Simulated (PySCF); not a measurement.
# NMR parameters of Cu(NCMe)I

Cu(NCMe)I, C2H3CuIN, point group C3v.

Bonds: Cu1-N2 1.863 Å, Cu1-I8 2.399 Å, N2-C3 1.155 Å, C3-C4 1.446 Å. C4 carries H5, H6, H7.

GIAO calculations in PySCF on the PBE0-D3(BJ)/def2-SVP structure: isolated species, scalar relativity only through the core potential, equivalent atoms averaged; basis pcSseg-1 (pcSseg-2 on Cu, def2-TZVP on I).

Question: Give the isotropic shieldings (ppm) with B3LYP, PBE, PBE0.

Answer: 
```json
{"atoms": "Cu1", "environment": "Cu bonded to I, N", "B3LYP": "1057", "PBE": "853", "PBE0": "1113"}
{"atoms": "N2", "environment": "nitrogen bonded to C, Cu", "B3LYP": "34.4", "PBE": "46.5", "PBE0": "37.5"}
{"atoms": "C3", "environment": "carbon bonded to C, N", "B3LYP": "68.2", "PBE": "78.3", "PBE0": "70.6"}
{"atoms": "C4", "environment": "carbon bonded to C, 3 H", "B3LYP": "178.5", "PBE": "179.1", "PBE0": "183.1"}
{"atoms": "H5/H6/H7", "environment": "hydrogen on a carbon bonded to C", "B3LYP": "29.17", "PBE": "29.01", "PBE0": "29.03"}
{"atoms": "HOMO–LUMO gap (eV)", "environment": "–", "B3LYP": "4.57", "PBE": "3.13", "PBE0": "5.03"}
```

Question: And the chemical shifts, against references computed in the same way?

Answer: 
| atoms | nucleus, reference | B3LYP | PBE | PBE0 |
| --- | --- | --- | --- | --- |
| N2 | ¹⁵N, NH3 | 229.2 | 218.5 | 228.2 |
| C3 | ¹³C, TMS | 111.0 | 101.7 | 113.8 |
| C4 | ¹³C, TMS | 0.7 | 1.0 | 1.3 |
| H5/H6/H7 | ¹H, TMS | 2.22 | 2.18 | 2.24 |

Question: Which part of the shielding of Cu1 depends on the functional?

Answer: Diamagnetic: B3LYP 2405, PBE 2404, PBE0 2405 ppm; paramagnetic: B3LYP -1349, PBE -1551, PBE0 -1293 ppm. The diamagnetic part, set mainly by inner electrons, hardly moves; the paramagnetic part goes with low-lying magnetically allowed excitations and carries the spread.

I is described by an effective core potential, so it has no shielding of its own here; spin–orbit effects on the atoms bonded to it, which can be large, are absent, and the values of these neighbours are rough. Experimental scales use liquid or dissolved standards, which lie at an offset from isolated NH3 (liquid NH3: subtract about 20 ppm). Unscaled 15N shifts of sp2 nitrogen come out 20 to 40 ppm too high even then.

Time and hardware: 3 timed runs behind this (inputs of 8 atoms) needed 19 to 37 s of wall time each, on one thread of Arm Neoverse V2. The hosts were shared with other jobs, which can slow a run.
